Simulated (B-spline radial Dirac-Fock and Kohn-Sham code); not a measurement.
Scattering functions of Fr⁵⁶⁺

System: Fr⁵⁶⁺, configuration [Ar] 3d10 4s2 4p1.

The run's input, task.json:

```json
{"items": [{
  "Z": 87,
  "q": 56,
  "cfg": [[1, 0, 2], [2, 0, 2], [2, 1, 6], [3, 0, 2], [3, 1, 6], [3, 2, 10], [4, 0, 2], [4, 1, 1]],
  "A": 223,
  "rrms": 5.6951,
  "do": ["scatter"],
  "s": [0.0, 0.09, 0.11, 0.13, 0.16, 0.19, 0.22, 0.26, 0.31, 0.37, 0.44, 0.53, 0.63, 0.75, 0.89, 1.06, 1.26, 1.5, 1.79, 2.13, 2.53, 3.01, 3.59],
  "pz": [0, 0.1, 0.2, 0.3, 0.4, 0.5, 0.6, 0.8, 1.0, 1.2, 1.4, 1.6, 1.8, 2.0, 2.5, 3.0, 4.0, 5.0, 7.0, 10.0, 15.0, 20.0, 30.0, 40.0, 60.0, 100.0],
  "hv_scatter": [2000, 5000, 17479.3, 20000, 50000, 100000, 200000, 1000000]
}]}
```

Command: `python xray_run.py task.json out`

Level of theory: configuration-average Dirac-Fock orbitals; a radial B-spline solver. f₀ is the Fourier transform of the spherical electron density, S the Waller-Hartree incoherent function, and s = sin θ/λ.

```
s (Å⁻¹)      f₀       S
      0  31.000   0.000
   0.09  30.950   0.055
   0.11  30.925   0.083
   0.13  30.896   0.115
   0.16  30.842   0.174
   0.19  30.778   0.244
   0.22  30.703   0.326
   0.26  30.586   0.452
   0.31  30.415   0.635
   0.37  30.173   0.890
   0.44  29.843   1.231
   0.53  29.348   1.728
   0.63  28.715   2.339
   0.75  27.856   3.130
   0.89  26.746   4.090
   1.06  25.290   5.264
   1.26  23.503   6.607
    1.5  21.356   8.137
   1.79  18.888   9.873
   2.13  16.275  11.766
   2.53  13.635  13.784
   3.01  11.052  15.899
   3.59   8.700  18.082
```

f₀ starts at the number of electrons, 31, and has fallen to half at s ≈ 2.25 Å⁻¹. The sum of ⟨r²⟩ over the electrons is 0.8410 bohr².

Values without a named source are computed, but for edge energies of neutral atoms, which are taken from tables.
